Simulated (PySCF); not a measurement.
# Correlation energy of At(2+) (astatine, charge +2)

[Xe] 4f14 5d10 6s2 6p3, high-spin 4S determinant. Computed with PySCF 2.14 in aug-cc-pVQZ-PP with ECP60MDF (7s7p5d3f2g, 92 functions), with scalar relativity through the core potential. Frozen: 5s2 5p6 5d10; 5 electrons correlated.

```
  level  correlation energy (mhartree)
   CCSD                         -68.43
    (T)                          -1.66
CCSD(T)                         -70.09
```

Diagnostics: T1 = 0.0025, D1 = 0.0060, largest double amplitude 0.033.

Question: Is a single reference adequate?

Answer: Yes, within this model without spin-orbit coupling: T1 lies below 0.03 and no double amplitude reaches 0.07.

Spin-orbit coupling is strong in this species, so the high-spin LS determinant is a model state.
